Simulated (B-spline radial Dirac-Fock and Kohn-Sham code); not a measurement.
Np⁷²⁺: scattering cross sections and density moments

System: neptunium as Np⁷²⁺ in the configuration [Ar] 3d3.

Calculated with a radial B-spline solver, using Dirac-Fock orbitals of the configuration average with a finite nucleus.

- Sum of ⟨r⟩: 1.941 bohr
- Sum of ⟨r²⟩: 0.2637 bohr²
- Sum of ⟨1/r⟩: 585.55 per bohr
- Langevin diamagnetic susceptibility: -0.209 × 10⁻⁶ cm³/mol
- Lamb shielding (α²/3)Σ⟨1/r⟩: 10390 ppm

Coherent scattering is the Thomson cross section weighted by f₀², without anomalous dispersion; incoherent scattering is Klein-Nishina weighted by S. The Lamb formula is the non-relativistic shielding expression. Electron correlation is left out. A dash stands where the photon energy is too low for the approximation behind that column; near and below the binding energies the other columns are rough too.

```
hν (keV)  coherent (b)  incoherent (b)  incoherent per electron (b)
       1         293.2               –                            –
       2         292.7               –                            –
       5         289.0               –                            –
  8.0478         282.3               –                            –
      10         276.6               –                            –
      20         235.3               –                            –
     200         16.70           6.470                        0.308
    1000        0.9459           4.252                        0.202
```

Incoherent scattering overtakes coherent scattering between 200 and 1000 keV.
